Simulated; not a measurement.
Ionisation ladder of calcium, from Ca I to Ca VII. Each ion is in the ground configuration listed by NIST, and IE = E(next ion) - E(this ion). Method: non-relativistic Kohn-Sham, PBE, spin-polarised, spherical densities, point nucleus; open shells are filled with parallel spins first; computed with a radial shooting solver on a logarithmic mesh with Libxc functionals.

| species | configuration | IE, Delta-SCF (eV) | <r> HOMO (bohr) | IE, NIST (eV) | kind | error (eV) |
|---|---|---|---|---|---|---|
| Ca I | [Ar] 4s2 | 6.069 | 4.04 | 6.113 | exp. | -0.044 |
| Ca II | [Ar] 4s1 | 11.990 | 3.59 | 11.872 | exp. | +0.118 |
| Ca III | [Ar] | 50.909 | 1.26 | 50.913 | exp. | -0.004 |
| Ca IV | [Ne] 3s2 3p5 | 67.175 | 1.21 | 67.273 | semi-emp. | -0.098 |
| Ca V | [Ne] 3s2 3p4 | 84.033 | 1.17 | 84.3 | semi-emp. | -0.307 |
| Ca VI | [Ne] 3s2 3p3 | 107.84 | 1.12 | 108.8 | semi-emp. | -0.9 |
| Ca VII | [Ne] 3s2 3p2 | 127.38 | 1.08 | 127.2 | semi-emp. | +0.2 |

Reference values: NIST Atomic Spectra Database (exp. = measured, semi-emp. = semi-empirical, theory = theoretical value adopted there). Errors are taken from the NIST values before rounding. The ionisation energy per charge of the ion left behind rises most, in proportion, at Ca III ([Ar]), from 5.995 to 16.970 eV. Against the entries that are not theoretical the mean signed error is -0.1 % and the largest +1.0 %. Open shells are spherical and high-spin; term and fine-structure splittings are not resolved.

Cost: 8 timed runs behind this took 0.13 to 5.3 s of wall time each (median 0.17 s), on one thread (processor not recorded).
